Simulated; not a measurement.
Ideal-gas functions of `[CH3][V](=[NH])([Cl])[Cl]` at 500 K and 1 bar, from a frequency run at PBE0-D4/def2-TZVP.

Molar mass 151.9 g/mol, point group Cs (symmetry number 1), electronic degeneracy 1, moments of inertia 182.545, 306.379, 361.336 u Å². Harmonic wavenumbers (cm⁻¹, unscaled): 112, 150, 160, 163, 213, 236, 417, 450, 493, 512, 567, 580, 715, 1105, 1160, 1403, 1411, 3039, 3150, 3164, 3609.

Use S(trans) = R[1.5 ln M + 2.5 ln T − 1.1517]; rotational temperatures θ = 24.2544 K / I; S(rot) = R[ln(√π/σ · √(T³/θAθBθC)) + 1.5]; for each mode x = 1.438777 ν̃/T, S = R[x/(eˣ − 1) − ln(1 − e⁻ˣ)] and H = RT x/(eˣ − 1); 1 cm⁻¹ = 0.0119627 kJ/mol; R = 8.31446 J/(mol·K).

Question: By hand: the entropy, in J/(mol·K).

Answer: Translation 182.3. Rotation: θ = 0.1329, 0.0792, 0.0671 K, giving 124.9. Vibration, mode by mode: 17.76, 15.36, 14.84, 14.68, 12.51, 11.69, 7.28, 6.72, 6.07, 5.81, 5.11, 4.96, 3.64, 1.50, 1.32, 0.75, 0.74, 0.01, 0.01, 0.01, 0.00, in all 130.8. Electronic 0.0. Sum 438.0 J/(mol·K).

Question: By hand: H − E and G − E in kJ/mol, counted from the electronic energy.

Answer: Zero-point energy ½ × 22809 × 0.0119627 = 136.4; thermal vibration 33.4; translation, rotation and pV give 4 RT = 16.6. H − E = 186.4 kJ/mol, and G − E = 186.4 − 500 × 438.0/1000 = -32.6 kJ/mol.

Vibration gives 30 % of the entropy, 17.8 J/(mol·K) of it from the mode under 150 cm⁻¹: soft modes count most, and the harmonic formula is weakest for them. The sum counts one conformer and one mirror image; others add a mixing term.

Wall-clock times of runs on this molecule (9 atoms): PBE0-D4/def2-TZVP relaxation, 44 s; PBE0-D4/def2-TZVP vibrational analysis, 2.6 min. They ran on 4 threads of Arm Neoverse V2. The hosts were shared with other jobs. The program was a development build.
